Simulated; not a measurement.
Program: an electronic-structure code.

Input file:

```yaml
crystal:
  periodic: [false, false, false]
  atoms:
    - { symbol: B, position_ang: [0.018155, -0.366176, -0.019494] }
    - { symbol: "N", position_ang: [-0.097465, 0.100402, 1.338527] }
    - { symbol: H, position_ang: [-0.900724, -0.166738, 1.887341] }
    - { symbol: H, position_ang: [0.730315, 0.154912, 1.912438] }
    - { symbol: "N", position_ang: [1.291967, -0.339948, -0.670779] }
    - { symbol: H, position_ang: [1.378027, -0.466616, -1.666428] }
    - { symbol: H, position_ang: [2.062762, 0.180208, -0.283896] }
    - { symbol: "N", position_ang: [-1.134017, -0.87149, -0.699368] }
    - { symbol: H, position_ang: [-2.059044, -0.762085, -0.316953] }
    - { symbol: H, position_ang: [-1.144805, -1.002588, -1.698065] }
    - { symbol: H, position_ang: [-0.505427, 3.364518, 1.608193] }
    - { symbol: H, position_ang: [-0.430144, 2.629402, 1.488886] }
basis:
  gaussian: { orbitals: "6-31G*" }
hamiltonian:
  xc: pbe0
  dispersion: d4
neb:
  order_check: false
  images: 4
  f_tol: 0.03
  max_iterations: 8
  climbing: false
  final_atoms:
    - { symbol: B, position_ang: [0.018155, -0.366176, -0.019494] }
    - { symbol: "N", position_ang: [-0.097465, 0.100402, 1.338527] }
    - { symbol: H, position_ang: [-0.900724, -0.166738, 1.887341] }
    - { symbol: H, position_ang: [0.730315, 0.154912, 1.912438] }
    - { symbol: "N", position_ang: [1.291967, -0.339948, -0.670779] }
    - { symbol: H, position_ang: [1.378027, -0.466616, -1.666428] }
    - { symbol: H, position_ang: [2.062762, 0.180208, -0.283896] }
    - { symbol: "N", position_ang: [-1.134017, -0.87149, -0.699368] }
    - { symbol: H, position_ang: [-2.059044, -0.762085, -0.316953] }
    - { symbol: H, position_ang: [-1.144805, -1.002588, -1.698065] }
    - { symbol: H, position_ang: [-0.505427, 3.364518, 1.608193] }
    - { symbol: H, position_ang: [-0.430144, 2.629402, 1.488886] }
  initial_path: idpp
```

Launched with:

```bash
$ dft run input.yaml --threads 1 --pin off --max-ram 2048MiB --backend cpu --events-out ev --progress --plain --runs-dir out
```

Q: What does the program answer?

A: The input was rejected before any iteration.

```
Error: invalid value for `neb.final_atoms`: is identical to crystal.atoms — the two endpoints must differ for a path to exist
```

Timing: the PBE0-D4/6-31G* path search behind this (12 atoms in its input) lasted 0.03 s of wall time on one thread of Intel Xeon Platinum 8559C (Emerald Rapids). The host was shared, so the time is rough. The program was a development build.
